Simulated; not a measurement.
`C=C[CH2][Ge]([CH3])([F])[O]C` + `CC[N](C)[GaH][Cl]` → `CC[N](C)[Ge]([CH3])([F])[O]C` + `C=C[CH2][GaH][Cl]`  (redistribution)

Program: an electronic-structure code. Geometries: PBE0-D4/def2-TZVP. ΔE: electronic, gas phase. CCSD(T)/CBS is the MP2 limit (def2-TZVPP, def2-QZVPP) plus CCSD(T) − MP2 in def2-TZVPP, frozen cores. DFT in def2-TZVPP. For Ga, Ge outer-core shells are correlated without core-valence functions, which leaves a few kJ/mol of doubt a bond. Scalar relativity is left out up to krypton. Each species was taken in one conformer, which may not be the lowest.

**Question.** Is it downhill or uphill in electronic energy at CCSD(T)/CBS, and by how much? (Best estimate.)

**Answer.** Computed: Uphill: ΔE = +36.1 kJ/mol.

**Question.** What do these levels give: PBE-D4, r2SCAN-D4, HF/def2-TZVPP, HF/def2-QZVPP, HF/CBS(def2), CCSD/CBS(def2)? (Best estimate.)

**Answer.** Computed: PBE-D4 35.3, r2SCAN-D4 32.8, HF/def2-TZVPP 34.3, HF/def2-QZVPP 35.3, HF/CBS(def2) 35.4, CCSD/CBS(def2) 36.3 kJ/mol.

Largest T1 diagnostic among the species: 0.013.

The D4 term adds −5.6 kJ/mol with B3LYP and −3.3 kJ/mol with PBE0; it sums over pairs of atoms, weighted by their polarisabilities, and B3LYP, whose exchange is more repulsive, gets the larger term. From PBE to PBE0 (25 % exact exchange), in def2-TZVPP and without D4, ΔE moves by −3.7 kJ/mol.

B3LYP here is the variant with VWN-RPA as its local correlation; programs differ in this.

Wall times of runs on species here (11 to 23 atoms): PBE0-D4/def2-TZVPP single point (4 runs), 4 to 11 s each on 2 to 6 threads, plus one NVIDIA H100 GPU for 3 of the runs; PBE0-D4/def2-TZVP vibrational analysis, 3.9 min on 4 threads. They ran on AMD EPYC 7R13 or Arm Neoverse V1 (where recorded). Some hosts and some GPUs were shared, so the times are rough. The program was a development build.
